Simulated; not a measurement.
Start from `F[C@H]1C[C@@H](F)C1` and change one atom or group to get `FC1CC(F)(F)C1`.

PBE0-D4/def2-TZVP geometries, multiplicity 1.

```json
{"property": "LUMO energy (PBE0/def2-TZVPP) / eV", "`F[C@H]1C[C@@H](F)C1`": "1.08"}
{"property": "size of the dipole moment (B3LYP/def2-TZVPP) / D", "`F[C@H]1C[C@@H](F)C1`": "1.83"}
{"property": "HOMO–LUMO gap (B3LYP/def2-TZVPP) / eV", "`F[C@H]1C[C@@H](F)C1`": "9.54"}
{"property": "HOMO energy (B3LYP/def2-TZVPP) / eV", "`F[C@H]1C[C@@H](F)C1`": "-8.80"}
{"property": "HOMO energy (ωB97M-V/def2-TZVPP) / eV", "`F[C@H]1C[C@@H](F)C1`": "-11.40"}
{"property": "size of the dipole moment (PBE/def2-TZVPP) / D", "`F[C@H]1C[C@@H](F)C1`": "1.68"}
```

Q: Give the same properties after the change, and the shifts. (An estimate is asked.)

A: Computed: 
```tsv
property	`FC1CC(F)(F)C1`	shift
LUMO energy (PBE0/def2-TZVPP) / eV	1.07	-0.01
size of the dipole moment (B3LYP/def2-TZVPP) / D	0.88	-0.95
HOMO–LUMO gap (B3LYP/def2-TZVPP) / eV	9.80	0.26
HOMO energy (B3LYP/def2-TZVPP) / eV	-9.04	-0.24
HOMO energy (ωB97M-V/def2-TZVPP) / eV	-11.62	-0.22
size of the dipole moment (PBE/def2-TZVPP) / D	0.81	-0.87
```

Dipoles are sizes alone; their direction can turn.

B3LYP here is the variant with VWN-RPA as its local correlation; programs differ in this.

Positive LUMOs are unbound, so they and the gaps depend on the basis.

Wall-clock times of runs on species here (12 atoms): PBE0-D4/def2-TZVPP single point (2 runs), 3.9 to 5.5 s each; B97M-V/def2-TZVPP single point, 9.5 s; wB97M-V/def2-TZVPP single point (2 runs), 13 to 18 s each; PBE0-D4/def2-TZVP relaxation (2 runs), 35 to 36 s each; PBE0-D4/def2-TZVP vibrational analysis, 4.2 min. They ran on 4 threads of Arm Neoverse N1 or Intel Xeon Platinum 8259CL. The hosts were shared, and the program was a development build.
